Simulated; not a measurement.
Mn tetrabenzoporphyrin (C₃₆H₂₀MnN₄), relaxed as a quartet with UKS PBE-D4/def2-SVP, starting from the force-field geometry. Force threshold 0.03 eV/Å.

Single mean-field runs in def2-SVP are fitted with def2-universal-jkfit. The charge 0 quartet is spin-contaminated (final ⟨S²⟩ up to 3.97, 3.75 for a pure state). At PBE0-D4/def2-TZVP a sextet of charge 0 lies 0.51 eV below the quartet, each at its own geometry.

Start:

Cartesian coordinates in Å:
```
C -6.623 0.254 0.954
C -6.655 -0.931 0.161
C -5.444 -1.425 -0.334
C -4.235 -0.788 -0.045
C -4.206 0.364 0.754
C -5.422 0.889 1.246
C -2.880 0.794 0.898
C -2.443 1.913 1.611
C -1.121 2.324 1.757
N 0.030 1.708 1.154
C 1.156 2.457 1.568
C 2.473 2.161 1.198
C 2.896 1.088 0.392
N 2.067 0.089 -0.162
C 2.900 -0.799 -0.900
C 2.443 -1.912 -1.590
C 1.104 -2.364 -1.746
N -0.015 -1.730 -1.175
C -1.164 -2.468 -1.533
C -2.473 -2.148 -1.196
C -2.904 -1.076 -0.399
N -2.075 -0.096 0.166
C -0.702 -3.545 -2.344
C -1.447 -4.561 -2.969
C -0.749 -5.531 -3.721
C 0.659 -5.477 -3.828
C 1.350 -4.419 -3.206
C 0.657 -3.464 -2.465
C 4.215 -0.369 -0.764
C 5.404 -0.879 -1.256
C 6.635 -0.237 -0.948
C 6.640 0.898 -0.168
C 5.443 1.423 0.327
C 4.240 0.781 0.032
C 0.719 3.528 2.352
C 1.429 4.585 2.982
C 0.756 5.537 3.735
C -0.655 5.461 3.814
C -1.354 4.438 3.204
C -0.674 3.473 2.472
H -7.557 0.645 1.336
H -7.583 -1.386 -0.065
H -5.451 -2.309 -0.961
H -5.418 1.768 1.867
H -3.187 2.515 2.115
H 3.221 2.820 1.559
H 3.204 -2.496 -2.108
H -3.237 -2.823 -1.556
H -2.517 -4.631 -2.902
H -1.285 -6.316 -4.184
H 1.175 -6.209 -4.426
H 2.430 -4.382 -3.309
H 5.413 -1.778 -1.857
H 7.570 -0.644 -1.350
H 7.597 1.392 0.068
H 5.459 2.307 0.953
H 2.506 4.636 2.883
H 1.285 6.333 4.198
H -1.188 6.223 4.402
H -2.417 4.376 3.313
Mn 0.010 0.013 -0.003
```

| step | energy (eV) | largest force component (eV/Å) | SCF passes |
| --- | --- | --- | --- |
| 1 | -74850.3766 | 3.631 | 181 |
| 2 | -74851.3929 | 1.531 | 69 |
| 3 | -74851.5435 | 0.377 | 63 |
| 4 | -74851.5722 | 0.131 | 49 |
| 5 | -74851.5745 | 0.047 | 50 |
| 6 | -74851.5747 | 0.010 | 44 |

Force components are those of the run's own axes.

End:

```xyz
61

C    -6.625    0.258    0.959
C    -6.634   -0.912    0.155
C    -5.449   -1.446   -0.353
C    -4.238   -0.792   -0.047
C    -4.229    0.377    0.756
C    -5.429    0.912    1.266
C    -2.844    0.779    0.869
C    -2.406    1.891    1.584
C    -1.088    2.295    1.707
N     0.014    1.660    1.140
C     1.129    2.404    1.521
C     2.440    2.129    1.176
C     2.859    1.060    0.389
N     2.031    0.101   -0.173
C     2.844   -0.777   -0.873
C     2.406   -1.890   -1.586
C     1.089   -2.295   -1.707
N    -0.014   -1.660   -1.141
C    -1.129   -2.404   -1.521
C    -2.440   -2.128   -1.177
C    -2.860   -1.058   -0.392
N    -2.031   -0.099    0.169
C    -0.733   -3.536   -2.344
C    -1.460   -4.566   -2.965
C    -0.751   -5.523   -3.704
C     0.656   -5.454   -3.822
C     1.382   -4.428   -3.204
C     0.673   -3.467   -2.462
C     4.228   -0.374   -0.761
C     5.429   -0.907   -1.272
C     6.624   -0.254   -0.964
C     6.634    0.916   -0.160
C     5.448    1.450    0.348
C     4.238    0.795    0.042
C     0.733    3.534    2.348
C     1.460    4.562    2.972
C     0.752    5.517    3.713
C    -0.656    5.448    3.831
C    -1.382    4.423    3.210
C    -0.673    3.465    2.465
H    -7.577    0.653    1.344
H    -7.594   -1.403   -0.068
H    -5.466   -2.354   -0.976
H    -5.432    1.818    1.890
H    -3.169    2.496    2.090
H     3.215    2.810    1.553
H     3.169   -2.495   -2.092
H    -3.215   -2.809   -1.554
H    -2.555   -4.628   -2.879
H    -1.296   -6.340   -4.201
H     1.187   -6.219   -4.409
H     2.478   -4.383   -3.302
H     5.432   -1.814   -1.896
H     7.576   -0.650   -1.350
H     7.593    1.407    0.063
H     5.466    2.357    0.971
H     2.556    4.623    2.885
H     1.296    6.333    4.212
H    -1.186    6.211    4.420
H    -2.477    4.378    3.307
Mn    0.000    0.001   -0.001
```

By distances, no bond broke or formed. The bond that changes most is N18–Mn61, from 2.10 to 2.01 Å (atoms count from 1).

No frequencies were taken in this run, so the end may be a saddle point.

Run time 90 s (4 threads of AMD EPYC 7R13 on a shared host and a share (37 GiB) of an NVIDIA H100 80GB HBM3), peak host memory 1.4 GiB.
